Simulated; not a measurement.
Results of a calculation; reference values are marked as such.
Problem. Neutral mendelevium: order these configurations by energy. Level of theory: Dirac Kohn-Sham, PBE, spin-unpolarised, spherical densities, finite nucleus; Fermi nuclear charge, rms radius of each element as measured or else 0.836 A^(1/3) + 0.57 fm (a radial shooting solver on a logarithmic mesh with Libxc functionals). Sub-shells are occupied by j as written (lower j first in brackets). [Rn] 5f(5/2: 6, 7/2: 6) 6d(3/2: 1, 5/2: 0) 7s2; [Rn] 5f(5/2: 6, 7/2: 6) 7s2 7p(1/2: 1, 3/2: 0); [Rn] 5f(5/2: 6, 7/2: 7) 6d(3/2: 1, 5/2: 0) 7s1; [Rn] 5f(5/2: 6, 7/2: 7) 7s1 7p(1/2: 1, 3/2: 0); [Rn] 5f(5/2: 6, 7/2: 7) 7s2.

Solution. From the lowest, in eV above it: [Rn] 5f(5/2: 6, 7/2: 7) 7s2 0.000; [Rn] 5f(5/2: 6, 7/2: 7) 7s1 7p(1/2: 1, 3/2: 0) 2.897; [Rn] 5f(5/2: 6, 7/2: 7) 6d(3/2: 1, 5/2: 0) 7s1 3.454; [Rn] 5f(5/2: 6, 7/2: 6) 6d(3/2: 1, 5/2: 0) 7s2 5.369; [Rn] 5f(5/2: 6, 7/2: 6) 7s2 7p(1/2: 1, 3/2: 0) 5.820.

Timing: 5 timed runs behind this needed 0.25 to 4.5 s of wall time each (median 0.33 s), on one thread (processor not recorded).
